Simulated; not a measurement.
`[SiH3]C[Te][SiH3]` + `N=CCO` → `N=C[Te][SiH3]` + `OCC[SiH3]`  (formal exchange of groups at a Te–C bond)

Isolated molecules relaxed with PBE0-D4/def2-TZVP; ΔE leaves out vibrations. CBS: MP2 limit from def2 TZ/QZ plus the TZ coupled-cluster correction, frozen cores. DFT in def2-TZVPP. B3LYP here is the variant with VWN-RPA as its local correlation; programs differ in this. Elements past krypton have def2 core potentials. For Te outer-core shells are correlated without core-valence functions, which leaves a few kJ/mol of doubt a bond. Each species was taken in one conformer, which may not be the lowest.

`[SiH3]C[Te][SiH3]`:

Cartesian coordinates in Å:
```
Si 0.712 -0.386 1.584
C 1.469 0.187 -0.026
Te 0.262 1.699 -0.990
Si -1.707 0.234 -1.417
H -0.633 -0.965 1.322
H 1.557 -1.436 2.222
H 0.577 0.763 2.514
H 2.433 0.673 0.141
H 1.619 -0.623 -0.740
H -2.619 0.097 -0.254
H -1.225 -1.113 -1.818
H -2.446 0.870 -2.537
```

`N=CCO`:

Z-matrix (Å, degrees):
```
C
C 1 1.493
O 1 1.390 2 112.2
H 1 1.101 2 108.1 3 122.8
H 1 1.101 2 108.2 3 -122.8
N 2 1.262 1 118.7 3 0.0
H 2 1.096 1 116.8 3 -180.0
H 3 0.971 1 105.3 2 0.0
H 6 1.016 2 112.9 1 180.0
```

`N=C[Te][SiH3]`:

Cartesian coordinates in Å:
```
N 0.704 -0.173 1.886
C 1.513 -0.431 0.966
Te 1.304 -0.332 -1.165
Si -1.107 0.287 -1.120
H -0.211 0.146 1.572
H 2.520 -0.768 1.224
H -1.318 1.382 -0.135
H -1.443 0.753 -2.486
H -1.963 -0.865 -0.742
```

`OCC[SiH3]`:

Z-matrix (Å, degrees):
```
C
C 1 1.510
O 1 1.415 2 108.4
H 1 1.099 2 109.9 3 -121.0
H 1 1.100 2 109.9 3 121.0
Si 2 1.877 1 114.1 3 -179.8
H 2 1.095 1 109.4 3 58.4
H 2 1.095 1 109.3 3 -58.0
H 3 0.960 1 108.6 2 -179.9
H 6 1.489 2 110.8 1 60.2
H 6 1.489 2 110.8 1 -59.7
H 6 1.487 2 110.0 1 -179.7
```

| species | B3LYP energy (Eh) |
| --- | --- |
| `[SiH3]C[Te][SiH3]` | -890.10583 |
| `N=CCO` | -209.26323 |
| `N=C[Te][SiH3]` | -653.52828 |
| `OCC[SiH3]` | -445.83405 |

(1) Work out ΔE.

Largest T1 diagnostic among the species: 0.014.

Results:

(1) ΔE = (-653.52828) + (-445.83405) − (-890.10583) − (-209.26323) = 0.00673 Eh = +17.7 kJ/mol. CCSD(T)/CBS gives +28.7 kJ/mol.

From PBE to PBE0 (25 % exact exchange), in def2-TZVPP and without D4, ΔE moves by +9.0 kJ/mol. In def2-TZVPP, CCSD(T) changes the Hartree–Fock value by −5.6 kJ/mol (the triples alone add −2.0 kJ/mol) and MP2 changes it by −3.9 kJ/mol.

Wall-clock times of runs on species here (9 to 12 atoms): PBE0-D4/def2-TZVPP single point (4 runs), 2 to 3.7 s each; PBE0-D4/def2-TZVP relaxation (4 runs), 12 to 80 s each; CCSD(T)/def2-TZVPP single point (4 runs), 70 s to 3.4 min each; PBE0-D4/def2-TZVP vibrational analysis (3 runs), 92 s to 3 min each. They ran on 2 to 4 threads of various AMD EPYC and Arm Neoverse processors. The hosts were shared, and the program was a development build.
